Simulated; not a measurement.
Values are calculated unless marked as measured or tabulated.
Ionisation of neutral radium, [Rn] 7s2, to [Rn] 7s1 as the strength of local exchange is varied. Level of theory: Dirac Kohn-Sham, Slater X-alpha exchange (alpha = 2/3 is LDA exchange), no correlation, spin-unpolarised, spherical densities, finite nucleus; Fermi nuclear charge, rms radius 5.7211 fm (a radial shooting solver on a logarithmic mesh with Libxc functionals).

\begin{tabular}{lrrrrr}
alpha & E(Ra) (hartree) & exchange (hartree) & IE (eV) & -e of the level emptied (eV) & <r> of it (bohr) \\ \hline
0.667 & -25016.8169 & -419.4291 & 4.811 & 2.639 (7s1/2) & 4.845 \\
0.787 & -25092.3900 & -496.3785 & 5.375 & 3.145 (7s1/2) & 4.653 \\
0.807 & -25105.0076 & -509.2475 & 5.472 & 3.232 (7s1/2) & 4.623 \\
0.821 & -25113.8437 & -518.2633 & 5.540 & 3.294 (7s1/2) & 4.602 \\
1.009 & -25232.7989 & -639.9304 & 6.493 & 4.171 (7s1/2) & 4.346 \\
\end{tabular}

NIST Atomic Spectra Database: 5.278 eV (measured). The Delta-SCF value meets it near alpha = 0.77. Spin polarisation and multiplet splitting are left out, so open shells lie too high by an amount that depends on their filling.

Beside tabulated values, note that spin-unpolarised runs miss the spin-polarisation part of the exchange energy of open shells.

Time and hardware: 10 timed runs behind this took 0.17 to 0.19 s of wall time each (median 0.18 s), on one thread (processor not recorded).
